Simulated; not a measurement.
All-electron atom: Po IV in [Hg] 7f1 (not the ground configuration).

Method: scalar-relativistic Kohn-Sham, PBE, spin-polarised, spherical densities, finite nucleus; open shells are filled with parallel spins first (spin-orbit coupling, left out, can overturn this in heavy ions); Fermi nuclear charge, rms radius 5.5628 fm; computed with a radial shooting solver on a logarithmic mesh with Libxc functionals.

Energy parts (eV):
part                       energy
total                  -603617.86
kinetic                 686583.04
electron-nucleus      -1507214.12
Hartree                 227941.29
exchange-correlation    -10928.06

Orbitals (lengths in bohr, moments of r in powers of bohr; <r^-3> diverges for s and p1/2):
orbital  occ.  eigenvalue (eV)      <r>   <1/r>  <r^-3>
1s up       1        -93248.23  0.01554   105.2       -
1s down     1        -93248.23  0.01554   105.2       -
2s up       1        -16861.90  0.06539   24.73       -
2s down     1        -16861.90  0.06539   24.73       -
2p up       3        -14395.03  0.05968   21.54   32570
2p down     3        -14395.03  0.05968   21.54   32570
3s up       1        -4120.747   0.1687   9.161       -
3s down     1        -4120.743   0.1687   9.161       -
3p up       3        -3418.030   0.1711   8.241    7626
3p down     3        -3418.026   0.1711   8.241    7626
3d up       5        -2721.516   0.1551   7.718   911.3
3d down     5        -2721.514   0.1551   7.718   911.3
4s up       1        -986.8468   0.3701   3.958       -
4s down     1        -986.8443   0.3701   3.958       -
4p up       3        -756.5251   0.3954   3.546    1901
4p down     3        -756.5230   0.3954   3.546    1901
4d up       5        -496.1394   0.4142   3.193   202.3
4d down     5        -496.1375   0.4142   3.193   202.3
4f up       7        -210.3142   0.4289   2.815   42.14
4f down     7        -210.3111   0.4289   2.815   42.14
5s up       1        -208.6810   0.8092   1.693       -
5s down     1        -208.6693   0.8092   1.693       -
5p up       3        -143.0731   0.9196   1.455   375.4
5p down     3        -143.0534   0.9195   1.455   375.5
5d up       5         -69.7489    1.157   1.130   28.09
5d down     5         -69.7133    1.157   1.131   28.11
6s up       1         -50.2533    1.888  0.6830       -
6s down     1         -50.1914    1.888  0.6830       -
7f up       1          -6.6824    9.613  0.1519  0.1821

The highest occupied level is 7f up at -6.682 eV. The electron density at the nucleus is 3.488e+06 e/bohr^3 (large components only). Spin moment in Bohr magnetons: 1. The spin density at the nucleus is -0.4281 e/bohr^3 (1s 0.0022, 2s -0.0030, 3s -0.0557, 4s 0.0536, 5s -0.3668, 6s -0.0583).

Time and hardware: the run behind this took 0.41 s of wall time on one thread (processor not recorded).
